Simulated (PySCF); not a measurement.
Ga2(mu-NH2)2(Cl)4 (Cl4Ga2H4N2), SMILES [Ga]([Cl])([NH2])[Cl].[Cl][Ga]([NH2])[Cl] (of the two monomers; the molecule is their bridged dimer), neutral, multiplicity 1.

Geometry: B3LYP-D3(BJ)/def2-SVP. The isomer is the one that the SMILES or the coordinates give; other isomers of the formula were not compared. Other conformers were not sampled.

All values below come from PBE/def2-SVP (PySCF).

Symmetry labels are those of the subgroup D2h that the program uses (full group D2h).

Computed valence orbital energies around the gap with their symmetry:
| orbital | symmetry | energy (eV) |
|---|---|---|
| HOMO−7 | B3u | -7.80 |
| HOMO−6 | Ag | -7.73 |
| HOMO−5 | Au | -7.52 |
| HOMO−4 | B1g | -7.51 |
| HOMO−3 | B1u | -7.48 |
| HOMO−2 | B2u | -7.44 |
| HOMO−1 | B3g | -7.39 |
| HOMO | B2g | -7.35 |
| LUMO | Ag | -1.73 |
| LUMO+1 | B1u | -0.82 |
| LUMO+2 | B3u | -0.51 |
| LUMO+3 | Ag | 0.06 |
